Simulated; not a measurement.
Starting geometry of a relaxation: Cl3Cu3, start arrangement: linear chain, atoms in the order Cu-Cl-Cu-Cl-Cu-Cl.

```xyz
6

Cu     0.0000     0.0000    -5.7613
Cl     0.0000     0.0000    -3.4568
Cu     0.0000     0.0000    -1.1523
Cl     0.0000     0.0000     1.1523
Cu     0.0000     0.0000     3.4568
Cl     0.0000     0.0000     5.7613
```
Charge 0, spin multiplicity 1.

### Question
Describe the outcome of relaxing it with PBE0-D3(BJ)/def2-TZVP, restricted as run.

### Answer
After 6 energy evaluations the energy has fallen by 13.2 kcal/mol and the network of the start is kept, and the end is a linear chain Cu–Cl–Cu–Cl–Cu–Cl. The end point (C∞v): saddle of order 4, 74i, 74i, 58i, 58i cm⁻¹. The lowest imaginary mode moves mainly Cl2. The symmetry of the start probably held the run here.
Displaced along the imaginary mode, the structure relaxes by a further 72.0 kcal/mol and now the atoms rearrange to a network that is planar, 9 bonds (3 Cl with 2 neighbours, 3 Cu with 4 neighbours). No longer counted as bonds: Cu3–Cl4 (2.12 → 4.01 Å). Newly counted as bonds: Cu1–Cu3 (4.29 → 2.62 Å), Cu1–Cl4 (6.41 → 2.18 Å), Cu1–Cu5 (8.59 → 2.62 Å), Cu3–Cu5 (4.30 → 2.62 Å), Cu3–Cl6 (6.40 → 2.18 Å). The end point (D3h): minimum.

Final geometry:
```xyz
6

Cu     0.0000     0.6140    -1.3782
Cl     0.0000    -1.4640    -2.0294
Cu     0.0000    -1.5172     0.1476
Cl     0.0000     2.4727    -0.2435
Cu     0.0000     0.8697     1.2305
Cl     0.0000    -1.0423     2.2729
```

Bonds are judged by distance (1.2 times the sum of covalent radii, 1.32 for bridging hydrogen, 1.5 where pieces are held stiffly; atoms across a flat four-ring of two O, N, S or halogen bridges, and doubly bridged s-block atoms, are not joined).
